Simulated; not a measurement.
Co3+, configuration [Ne] 3s2 3p5.75 3d6 4d0.25 (fractional occupations, a model configuration). All-electron calculation, scalar-relativistic Kohn-Sham, r2SCAN, spin-polarised, spherical densities, finite nucleus; open shells are filled with parallel spins first; meta-GGA in the generalised Kohn-Sham scheme; Fermi nuclear charge, rms radius 3.7875 fm. Program: a radial shooting solver on a logarithmic mesh with Libxc functionals.

Normalised radial functions P(r) = r R(r), r in bohr:

```
   r/bohr * 3p down (the largest magnitude, 1.2, reaches the edge; | marks zero)
 0.003701                             *
 0.004897                             *
 0.006479                             *
 0.008505                             *
  0.01125                             |*
  0.01477                             |*
  0.01954                             | *
  0.02565                             | *
  0.03394                             |   *
  0.04491                             |     *
  0.05895                             |       *
  0.07799                             |          *
   0.1024                             |            *
   0.1355                             |             *
   0.1778                             |           *
   0.2352                             |     *
   0.3113                         *   |
   0.4086              *              |
   0.5406    *                        |
   0.7096  *                          |
   0.9388       *                     |
    1.232               *             |
     1.63                      *      |
    2.157                           * |
    2.832                             *
    3.747                             *
    4.918                             *
    6.507                             *
    8.541                             *
     11.3                             *
```

3p down: eigenvalue -104.90 eV, 1 radial node at r = 0.284 bohr, <r> = 0.807 bohr, 90 % of the charge inside 1.24 bohr.

Run time: the run behind this needed 0.2 s of wall time on one thread of Arm Neoverse N1. The host was shared with other jobs.
